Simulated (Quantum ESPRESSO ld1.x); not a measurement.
Values are calculated unless marked as measured or tabulated.
All-electron atom: Fr53+ in [Ar] 3d10 4s2 4p4. Code: ld1.x of Quantum ESPRESSO 7.5. Model: non-relativistic Kohn-Sham, LDA (Slater exchange, VWN5 correlation), spin-unpolarised, spherical densities, point nucleus; relativity is left out, which matters for an element this heavy.

Normalised radial functions P(r) = r R(r), r in bohr:

| r | 2s | 2p |
|---|---|---|
| 0.0005769 | 0.2959 | 0.0043 |
| 0.0008268 | 0.4149 | 0.0086 |
| 0.001185 | 0.5760 | 0.0175 |
| 0.001685 | 0.7831 | 0.0346 |
| 0.002415 | 1.0503 | 0.0688 |
| 0.003462 | 1.3657 | 0.1351 |
| 0.004962 | 1.6944 | 0.2602 |
| 0.007112 | 1.9515 | 0.4872 |
| 0.01011 | 1.9838 | 0.8657 |
| 0.0145 | 1.5709 | 1.4745 |
| 0.02078 | 0.4956 | 2.3194 |
| 0.02978 | -1.2241 | 3.2600 |
| 0.04268 | -3.0469 | 3.9090 |
| 0.06118 | -3.9413 | 3.7481 |
| 0.08699 | -3.2556 | 2.6580 |
| 0.1247 | -1.6153 | 1.2137 |
| 0.1787 | -0.4152 | 0.3009 |
| 0.2562 | -0.0436 | 0.0316 |
| 0.3672 | -0.0013 | 0.0010 |
| 0.5221 | 0.0000 | 0.0000 |
| 0.7483 | 0.0000 | 0.0000 |
| 1.073 | 0.0000 | 0.0000 |

2s: eigenvalue -18145.7 eV, 1 radial node at r = 0.0233 bohr, <r> = 0.0729 bohr, 90 % of the charge inside 0.111 bohr. 2p: eigenvalue -17629.6 eV, 0 radial nodes, <r> = 0.0615 bohr, 90 % of the charge inside 0.0990 bohr.

The calculation behind this took 1.1 s on one thread (processor not recorded).
